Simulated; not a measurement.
C4H16F2MnN4⁺, that is trans-MnF2(en)2 with one electron fewer. The state is a quintet with charge 1. Geometry r2SCAN-D4/def2-SVP, that of the neutral sextet; atoms count from 1.

```xyz
27

Mn    0.067   -0.039    0.228
F    -1.518    0.941    0.913
F     1.715   -1.047   -0.224
N     1.330    1.588    1.254
C     2.454    1.856    0.355
C     1.950    2.203   -1.042
N     1.112    1.128   -1.560
H     0.683    2.376    1.330
H     1.655    1.370    2.196
H     3.118    2.670    0.706
H     3.033    0.919    0.295
H     1.352    3.133   -0.997
H     2.834    2.426   -1.675
H     1.630    0.231   -1.535
H     0.784    1.326   -2.504
N    -1.799   -0.746   -1.068
C    -2.361   -1.975   -0.518
C    -2.106   -2.049    0.983
N    -0.673   -1.954    1.266
H    -2.175    0.074   -0.559
H    -1.979   -0.662   -2.066
H    -3.454   -2.079   -0.682
H    -1.884   -2.841   -1.016
H    -2.574   -1.172    1.461
H    -2.577   -2.971    1.380
H    -0.127   -2.690    0.811
H    -0.489   -2.017    2.267
```

Single mean-field runs in def2-TZVP are fitted with def2-universal-jkfit.

**Question.** Estimate the Mulliken populations from the PBE0/def2-TZVP orbitals of the program.

**Answer.** 
```
atom  charge (e)  spin (α − β)  d electrons
 Mn1        0.89          4.19         5.10
  F2       -0.50         -0.06            –
  F3       -0.50         -0.06            –
  N4       -0.45         -0.04            –
  C5       -0.15          0.00            –
  C6       -0.18          0.00            –
  N7       -0.48          0.00            –
  H8        0.29          0.00            –
  H9        0.29          0.00            –
 H10        0.17          0.00            –
 H11        0.19          0.00            –
 H12        0.15          0.00            –
 H13        0.16          0.00            –
 H14        0.30          0.00            –
 H15        0.26          0.00            –
 N16       -0.48          0.00            –
 C17       -0.18          0.00            –
 C18       -0.15          0.00            –
 N19       -0.45         -0.04            –
 H20        0.30          0.00            –
 H21        0.26          0.00            –
 H22        0.16          0.00            –
 H23        0.15          0.00            –
 H24        0.19          0.00            –
 H25        0.17          0.00            –
 H26        0.29          0.00            –
 H27        0.29          0.00            –
```
Mulliken values depend strongly on the basis.

**Question.** Where does the spin sit?

**Answer.** Summed by element: Mn 4.19, F -0.12, N -0.07, C 0.01, H 0.00, of 4 unpaired in all. Largest on single atoms: Mn1 4.19, F2 -0.06, F3 -0.06.

**Question.** And the Mayer bond orders between heavy atoms (over 0.3)?

**Answer.** Mn1–F2 0.71 (1.98 Å); Mn1–F3 0.71 (1.98 Å); Mn1–N4 0.46 (2.30 Å); Mn1–N7 0.37 (2.38 Å); Mn1–N16 0.37 (2.38 Å); Mn1–N19 0.46 (2.30 Å); N4–C5 0.89 (1.46 Å); C5–C6 1.02 (1.52 Å); C6–N7 0.99 (1.46 Å); N16–C17 0.99 (1.46 Å); C17–C18 1.02 (1.52 Å); C18–N19 0.90 (1.46 Å).
